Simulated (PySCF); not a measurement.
Job file and geometry (Å, from GFN2-xTB) of an NMR shielding run on SMILES B(CCS(C)(=O)=O)(F)F, C3H7BF2O2S, GIAO PBE0/pcSseg-1 NMR shielding, non-relativistic, gas phase in PySCF; density fitting, a coarse starting grid and PySCF grid level 2 are the driver's defaults:

```
$ OMP_NUM_THREADS=1 python probes_run.py task.json out

{"job": {"kind": "nmr", "xc": "PBE0", "basis": "pcSseg-1"}, "charge": 0, "multiplicity": 1}
C     -2.573237     0.594832     0.013130
S     -1.179235    -0.557816    -0.154506
O     -0.956706    -0.812144    -1.550756
O     -1.409073    -1.688468     0.701118
C      0.253439     0.368414     0.493124
C      1.454150    -0.552657     0.352525
B      2.831876     0.050762     0.827797
F      3.957691    -0.626010     0.791674
F      2.956910     1.275935     1.296286
H     -3.466723     0.089730    -0.331769
H     -2.668196     0.857786     1.058227
H     -2.368097     1.459954    -0.602883
H      0.355141     1.269952    -0.103033
H      0.042465     0.613399     1.529365
H      1.240698    -1.476066     0.899556
H      1.521296    -0.858660    -0.696300
```

Q: Write the output of this run.

A: 
```
coarse grid: 14656 points
cycle   1  E = -890.6868727309  dE =  1.807e+00  |g| = 1.270e+00  |ddm| = 3.717e+00
cycle   2  E = -890.0521308386  dE =  6.347e-01  |g| = 2.271e+00  |ddm| = 2.814e+00
cycle   3  E = -890.9613812841  dE = -9.093e-01  |g| = 2.297e-01  |ddm| = 2.054e+00
cycle   4  E = -890.9717564304  dE = -1.038e-02  |g| = 7.881e-02  |ddm| = 2.218e-01
cycle   5  E = -890.9728098461  dE = -1.053e-03  |g| = 1.871e-02  |ddm| = 5.052e-02
cycle   6  E = -890.9728728902  dE = -6.304e-05  |g| = 3.937e-03  |ddm| = 1.457e-02
cycle   7  E = -890.9728756321  dE = -2.742e-06  |g| = 1.044e-03  |ddm| = 3.233e-03
final grid: 139808 points
cycle   8  E = -891.0570948867  dE = -6.006e-05  |g| = 1.173e-02  |ddm| = 2.665e-02
cycle   9  E = -891.0570618226  dE =  3.306e-05  |g| = 1.726e-02  |ddm| = 2.263e-02
cycle  10  E = -891.0571225457  dE = -6.072e-05  |g| = 2.464e-03  |ddm| = 1.481e-02
cycle  11  E = -891.0571236416  dE = -1.096e-06  |g| = 1.970e-04  |ddm| = 1.895e-03
cycle  12  E = -891.0571236503  dE = -8.702e-09  |g| = 8.098e-05  |ddm| = 2.518e-04
cycle  13  E = -891.0571236511  dE = -8.813e-10  |g| = 4.494e-05  |ddm| = 9.022e-05
cycle  14  E = -891.0571236515  dE = -3.483e-10  |g| = 9.731e-06  |ddm| = 3.916e-05
converged SCF energy = -891.0571236515

GIAO shielding tensors (ppm)
atom      isotropic    diamagn.    paramagn.     s11        s22        s33       span
  0 C      139.689     255.779    -116.090    111.401    118.611    189.054     77.653
  1 S      204.963    1053.750    -848.788     56.582    195.250    363.055    306.473
  2 O      133.575     401.841    -268.266     68.018     92.077    240.628    172.610
  3 O      133.435     400.081    -266.646     69.528     93.019    237.756    168.227
  4 C      130.982     261.097    -130.115    108.996    109.454    174.495     65.499
  5 C      182.716     256.851     -74.135    178.024    179.242    190.883     12.859
  6 B       71.512     192.046    -120.535     45.089     78.978     90.468     45.379
  7 F      237.178     464.043    -226.865     57.920    291.098    362.518    304.598
  8 F      239.827     469.781    -229.954     53.354    293.289    372.837    319.483
  9 H       28.649      27.170       1.479     26.048     26.173     33.726      7.679
 10 H       29.239      30.477      -1.238     26.175     27.557     33.985      7.810
 11 H       29.249      31.036      -1.787     26.158     27.537     34.052      7.893
 12 H       29.137      35.557      -6.420     25.136     29.867     32.409      7.274
 13 H       29.139      34.834      -5.695     25.225     29.759     32.432      7.207
 14 H       29.821      31.821      -2.000     23.962     30.362     35.141     11.179
 15 H       29.771      32.535      -2.765     23.905     30.424     34.984     11.078
```

Size and cost of the density-fitted run: 195 basis functions, 34 s wall time on 1 thread of an Intel Xeon 6975P-C, shared host; peak memory 0.87 GiB.
